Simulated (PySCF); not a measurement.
Molecule: SMILES Br[B-](Br)(Br)Br, [BBr4]-.

Molfile (atoms numbered from 1):
```
BBr4
     RDKit          3D

  5  4  0  0  0  0  0  0  0  0999 V2000
    1.7287   -0.4019   -1.0375 Br  0  0  0  0  0  0  0  0  0  0  0  0
    0.0175   -0.0211   -0.0180 B   0  0  0  0  0  0  0  0  0  0  0  0
   -1.3872   -1.3929   -0.5244 Br  0  0  0  0  0  0  0  0  0  0  0  0
    0.3782   -0.1239    1.9748 Br  0  0  0  0  0  0  0  0  0  0  0  0
   -0.6452    1.8351   -0.4914 Br  0  0  0  0  0  0  0  0  0  0  0  0
  1  2  1  0
  2  3  1  0
  2  4  1  0
  2  5  1  0
M  CHG  1   2  -1
M  END
```

Geometry PBE0-D3(BJ)/def2-SVP throughout; GIAO in PySCF 2.14.0 with density-fitted response routines, gas phase, one conformer, non-relativistic; equivalent atoms averaged; functional PBE0.

**Question.** How do the absolute shieldings σ depend on the basis set? (ppm; last column core-seconds on shared hosts with different chips, so compare them loosely)

**Answer.** 
```csv
basis set,functions,Br1/Br3/Br4/Br5,B2,core-s
STO-3G,77,2930.4,106.3,11
pcSseg-0,109,2291.3,77.9,11
6-31G,117,2247.1,97.5,24
cc-pVDZ,122,2298.5,91.1,26
6-31G*,142,2251.4,91.8,31
def2-SVP,142,2295.5,88.4,27
aug-cc-pVDZ,167,2200.8,91.0,26
pcSseg-1,181,2197.8,83.5,44
cc-pVTZ,202,2216.3,83.3,38
def2-TZVP,223,2199.1,81.8,62
pcSseg-2,288,2149.3,77.8,96
```

**Question.** Which nucleus moves most, in ppm?

**Answer.** Br1/Br3/Br4/Br5 (bromine bonded to B): from 2149.3 ppm with pcSseg-2 to 2930.4 ppm with STO-3G. The smallest spread is 28.5 ppm, at B2.

**Question.** Taking the largest basis, pcSseg-2 (288 functions), as the yardstick, rank the others by their worst heavy-atom deviation.

**Answer.** pcSseg-1 48.6 ppm (181 functions), def2-TZVP 49.8 ppm (223 functions), aug-cc-pVDZ 51.6 ppm (167 functions), cc-pVTZ 67.0 ppm (202 functions), 6-31G 97.9 ppm (117 functions), 6-31G* 102.1 ppm (142 functions), pcSseg-0 142.1 ppm (109 functions), def2-SVP 146.3 ppm (142 functions), cc-pVDZ 149.3 ppm (122 functions), STO-3G 781.1 ppm (77 functions).

Relativistic effects, spin–orbit coupling among them, are left out; they matter for Br and for the light atoms bonded to it.

A small basis that lands close on one nucleus may do so by chance; judge by the trend and by all nuclei.

Hardware for the timed runs behind this: one thread of Arm Neoverse N1 or Arm Neoverse V1 (where recorded). Some machines were shared with other jobs.
